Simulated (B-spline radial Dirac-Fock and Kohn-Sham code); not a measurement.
## Electron momentum distribution of Sg⁶⁴⁺: Compton profiles

System: the Sg⁶⁴⁺ ion, configuration [Kr] 4d6 (predicted ground configuration).

The run's input, task.json:

```json
{"items": [{
  "Z": 106,
  "q": 64,
  "cfg": [[1, 0, 2], [2, 0, 2], [2, 1, 6], [3, 0, 2], [3, 1, 6], [3, 2, 10], [4, 0, 2], [4, 1, 6], [4, 2, 6]],
  "A": 269,
  "rrms": 5.9666,
  "do": ["scatter"],
  "s": [0.0, 0.08, 0.1, 0.12, 0.14, 0.17, 0.2, 0.24, 0.29, 0.34, 0.41, 0.48, 0.58, 0.69, 0.82, 0.97, 1.15, 1.37, 1.63, 1.95, 2.31, 2.75, 3.28],
  "pz": [0, 0.1, 0.14, 0.18, 0.25, 0.34, 0.46, 0.62, 0.84, 1.1, 1.5, 2.1, 2.8, 3.8, 5.2, 7.1, 9.6, 13.0, 18.0, 24.0, 32.0],
  "hv_scatter": [1000, 5000, 8047.8, 30000, 50000, 200000, 500000, 1000000]
}]}
```

Run with: `python xray_run.py task.json out`

Model: the impulse approximation on relativistic Hartree-Fock (Dirac-Fock) wave functions, averaged over the configuration. Program: a B-spline atomic structure program. pz is in atomic units of momentum; subshell profiles are per electron, for a selection of subshells; open shells are spread over both j values by their weights.

| pz | J total | J 3d3/2 | J 4p1/2 | J 4d3/2 | J 4d5/2 |
| --- | --- | --- | --- | --- | --- |
| 0 | 1.334 | 0.0198 | 0.0508 | 0.0406 | 0.0418 |
| 0.62 | 1.331 | 0.0198 | 0.0508 | 0.0406 | 0.0418 |
| 0.84 | 1.328 | 0.0198 | 0.0508 | 0.0406 | 0.0418 |
| 1.1 | 1.325 | 0.0198 | 0.0508 | 0.0406 | 0.0418 |
| 1.5 | 1.317 | 0.0198 | 0.0507 | 0.0406 | 0.0418 |
| 2.1 | 1.301 | 0.0198 | 0.0505 | 0.0406 | 0.0417 |
| 2.8 | 1.276 | 0.0198 | 0.0498 | 0.0406 | 0.0417 |
| 3.8 | 1.225 | 0.0198 | 0.0479 | 0.0404 | 0.0414 |
| 5.2 | 1.130 | 0.0198 | 0.0427 | 0.0393 | 0.0402 |
| 7.1 | 0.9685 | 0.0197 | 0.0317 | 0.0353 | 0.0357 |
| 9.6 | 0.7551 | 0.0194 | 0.0167 | 0.0254 | 0.0248 |
| 13 | 0.5426 | 0.0182 | 0.00621 | 0.0113 | 0.0104 |
| 18 | 0.3644 | 0.0146 | 0.00461 | 0.00306 | 0.00301 |
| 24 | 0.2325 | 0.00935 | 0.00308 | 0.00247 | 0.00263 |
| 32 | 0.1310 | 0.00424 | 0.000815 | 0.00171 | 0.00164 |

J(0) = 1.334. The 4p3/2 subshell gives the largest part, 17 %.

Mean momentum ⟨p⟩ by subshell (a.u.): 1s1/2 152, 2s1/2 53.6, 2p1/2 68.5, 2p3/2 49.0, 3s1/2 26.0, 3p1/2 30.7, 3p3/2 25.1, 3d3/2 29.9, 3d5/2 28.4, 4s1/2 15.4, 4p1/2 17.3, 4p3/2 15.2, 4d3/2 17.2, 4d5/2 16.6.

Values without a named source are computed, but for edge energies of neutral atoms, which are taken from tables.
